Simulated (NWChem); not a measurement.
System: C$_{2}$H$_{5}$FInN; SMILES of its parts CC#N.[F][InH2]

The following NWChem deck was run.

```
start job
memory heap 200 mb stack 900 mb global 1100 mb
geometry units angstroms noautoz
  In     0.067666    -0.909404     0.001715
  H      0.370973    -1.445543     1.603657
  H      0.368684    -1.447758    -1.599896
  F     -1.500935     0.360889     0.002026
  C     -0.308589     3.123265    -0.000714
  C      0.689746     2.081108    -0.000771
  N      1.408396     1.171508    -0.000672
  H     -1.266132     2.572887     0.000403
  H     -0.224468     3.746536    -0.901321
  H     -0.223281     3.747747     0.898905
end
basis spherical
  In library sto-3g
  H library sto-3g
  F library sto-3g
  C library sto-3g
  N library sto-3g
end
dft
  xc xtpss03 ctpss03
  iterations 150
  mulliken
end
task dft energy
```

Excerpt of the output:

```
             Northwest Computational Chemistry Package (NWChem) 7.3.0
             --------------------------------------------------------

 CS  symmetry detected

                             Geometry "geometry" -> ""
                             -------------------------

 Output coordinates in angstroms (scale by  1.889725989 to convert to a.u.)

  No.       Tag          Charge          X              Y              Z
 ---- ---------------- ---------- -------------- -------------- --------------
    1 In                  49.0000     0.07769844    -0.97238435     0.00000000
    2 H                    1.0000     0.39191045    -1.50267373     1.60177729
    3 H                    1.0000     0.39191045    -1.50267373    -1.60177729
    4 F                    9.0000    -1.51917568     0.26217894     0.00000000
    5 C                    6.0000    -0.38948394     3.05076536     0.00000000
    6 C                    6.0000     0.63211998     2.03140800     0.00000000
    7 N                    7.0000     1.37111804     1.13826084     0.00000000
    8 H                    1.0000    -1.33436044     2.47891383     0.00000000
    9 H                    1.0000    -0.31887278     3.67639524    -0.90011340
   10 H                    1.0000    -0.31887278     3.67639524     0.90011340

 Effective nuclear repulsion energy (a.u.)     429.5832059900

      Symmetry information
      --------------------

 Group name             Cs
 Group number              2
 Group order               2
 No. of unique centers     8

                                 NWChem DFT Module
                                 -----------------

 Summary of "ao basis" -> "ao basis" (spherical)
 ------------------------------------------------------------------------------
       Tag                 Description            Shells   Functions and Types
 ---------------- ------------------------------  ------  ---------------------
 In                          sto-3g                 11       27   5s4p2d
 H                           sto-3g                  1        1   1s
 F                           sto-3g                  3        5   2s1p
 C                           sto-3g                  3        5   2s1p
 N                           sto-3g                  3        5   2s1p

      Symmetry analysis of basis
      --------------------------

        a'         38
        a"         14

            General Information
            -------------------
          SCF calculation type: DFT
          Wavefunction type:  closed shell.
          No. of atoms     :    10
          No. of electrons :    82
           Alpha electrons :    41
            Beta electrons :    41
          Charge           :     0
          Spin multiplicity:     1
          Use of symmetry is: on ; symmetry adaption is: on
          Maximum number of iterations: 150
          AO basis - number of functions:    52
                     number of shells:    28
          Convergence on energy requested:  1.00D-06
          Convergence on density requested:  1.00D-05
          Convergence on gradient requested:  5.00D-04

              XC Information
              --------------
                  TPSS metaGGA Exchange Functional  1.000
             TPSS03 metaGGA Correlation Functional  1.000

             Grid Information
             ----------------
          Grid used for XC integration:  medium
          Radial quadrature: Mura-Knowles
          Angular quadrature: Lebedev.
          Tag              B.-S. Rad. Rad. Pts. Rad. Cut. Ang. Pts.
          ---              ---------- --------- --------- ---------
          In                  1.55      123          11.0       590
          H                   0.35       45          12.0       434
          F                   0.50       49          10.0       434
          C                   0.70       49          11.0       434
          N                   0.65       49           8.0       434
          Grid pruning is: on
          Number of quadrature shells:   454
          Spatial weights used:  Erf1

      Superposition of Atomic Density Guess
      -------------------------------------

 Sum of atomic energies:       -5911.09084710

      Non-variational initial energy
      ------------------------------

 Total energy =   -5911.471761
 1-e energy   =   -9051.224143
 2-e energy   =    2710.169176
 HOMO         =      -0.203815
 LUMO         =       0.223483

      Symmetry analysis of molecular orbitals - initial
      -------------------------------------------------

  Numbering of irreducible representations:

     1 a'          2 a"

  Orbital symmetries:

     1 a'          2 a'          3 a"          4 a'          5 a'
     6 a'          7 a'          8 a"          9 a'         10 a'
    11 a'         12 a"         13 a"         14 a'         15 a'
    16 a'         17 a'         18 a'         19 a'         20 a"
    21 a'         22 a'         23 a'         24 a'         25 a'
    26 a'         27 a'         28 a'         29 a'         30 a"
    31 a"         32 a'         33 a"         34 a'         35 a"
    36 a'         37 a'         38 a'         39 a"         40 a'
    41 a"         42 a'         43 a"         44 a'         45 a'
    46 a'         47 a'         48 a"         49 a'         50 a"
    51 a'

     ---------------------------------------------
      Total Density - Mulliken Population Analysis
     ---------------------------------------------

    Atom       Charge   Shell Charges
 -----------   ------   -------------------------------------------------------
    1 In  49    48.00   2.00  2.00  6.00  2.00  5.99  2.01  5.97  1.07  1.02 10.00  9.94
    2 H    1     1.22   1.22
    3 H    1     1.22   1.22
    4 F    9     9.75   2.00  1.97  5.78
    5 C    6     6.01   1.99  1.26  2.76
    6 C    6     5.34   2.00  1.17  2.17
    7 N    7     7.71   2.00  1.76  3.96
    8 H    1     0.92   0.92
    9 H    1     0.92   0.92
   10 H    1     0.92   0.92

   convergence    iter        energy       DeltaE   RMS-Dens  Diis-err
 ---------------- ----- ----------------- --------- --------- ---------
 d= 0,ls=0.0,diis     1  -5915.0785367810 -6.34D+03  1.09D-01  1.09D+00
 d= 0,ls=0.0,diis     2  -5906.5780288393  8.50D+00  1.02D-01  2.15D+01
 d= 0,ls=0.0,diis     3  -5914.6855017616 -8.11D+00  3.23D-02  4.38D+00
 d= 0,ls=0.0,diis     4  -5915.3237270000 -6.38D-01  7.79D-03  4.91D-02
 d= 0,ls=0.0,diis     5  -5915.3300267043 -6.30D-03  3.36D-03  9.23D-03
  Resetting Diis
 d= 0,ls=0.0,diis     6  -5915.3321947373 -2.17D-03  4.16D-04  1.81D-04
 d= 0,ls=0.0,diis     7  -5915.3322297509 -3.50D-05  2.28D-04  7.15D-06
 d= 0,ls=0.0,diis     8  -5915.3322239857  5.77D-06  1.80D-04  3.11D-05
 d= 0,ls=0.0,diis     9  -5915.3322312198 -7.23D-06  3.24D-05  1.59D-06
 d= 0,ls=0.0,diis    10  -5915.3322315362 -3.16D-07  8.15D-06  2.42D-07

         Total DFT energy =    -5915.332231536198
      One electron energy =    -9042.720832573601
           Coulomb energy =     2884.369715645763
    Exchange-Corr. energy =     -186.564320598389
 Nuclear repulsion energy =      429.583205990029

 Numeric. integr. density =       82.000037986069

                  Occupations of the irreducible representations
                  ----------------------------------------------

                     irrep           alpha         beta
                     --------     --------     --------
                     a'               30.0         30.0
                     a"               11.0         11.0

                       DFT Final Molecular Orbital Analysis
                       ------------------------------------

 Vector   39  Occ=2.000000D+00  E=-8.378530D-02  Symmetry=a'
              MO Center= -4.0D-01, -6.0D-01, -4.8D-14, r^2= 2.0D+00
   Bfn.  Coefficient  Atom+Function         Bfn.  Coefficient  Atom+Function
  ----- ------------  ---------------      ----- ------------  ---------------
    25      0.534035   1 In d  0             32      0.426029   4 F  px
    23      0.405470   1 In d -2             33     -0.343859   4 F  py
    15     -0.320164   1 In px               16      0.273849   1 In py
    20     -0.197165   1 In d  0             18     -0.149739   1 In d -2
    31     -0.145617   4 F  s                27     -0.133212   1 In d  2

 Vector   40  Occ=2.000000D+00  E=-6.313329D-02  Symmetry=a'
              MO Center= -1.3D+00,  2.0D-01, -1.3D-14, r^2= 9.9D-01
   Bfn.  Coefficient  Atom+Function         Bfn.  Coefficient  Atom+Function
  ----- ------------  ---------------      ----- ------------  ---------------
    33      0.707876   4 F  py               32      0.600572   4 F  px
    16      0.200431   1 In py               15      0.169620   1 In px
    27      0.129770   1 In d  2             46     -0.126063   7 N  s
    42      0.099022   6 C  px               23      0.097118   1 In d -2
    36     -0.075816   5 C  s                12     -0.068083   1 In py

 Vector   41  Occ=2.000000D+00  E=-3.862479D-02  Symmetry=a"
              MO Center= -1.3D+00,  4.5D-02, -3.2D-16, r^2= 1.2D+00
   Bfn.  Coefficient  Atom+Function         Bfn.  Coefficient  Atom+Function
  ----- ------------  ---------------      ----- ------------  ---------------
    34      0.923457   4 F  pz               24     -0.239198   1 In d -1
    26     -0.202638   1 In d  1             28     -0.177269   2 H  s
    29      0.177269   3 H  s                19      0.088126   1 In d -1
    21      0.074691   1 In d  1             13      0.032628   1 In pz

[...]
```

Level: TPSS/STO-3G, non-relativistic. Structure relaxed at the PBE0/def2-SVP (def2 core potentials past Kr) level. No frequency run checked for a minimum.
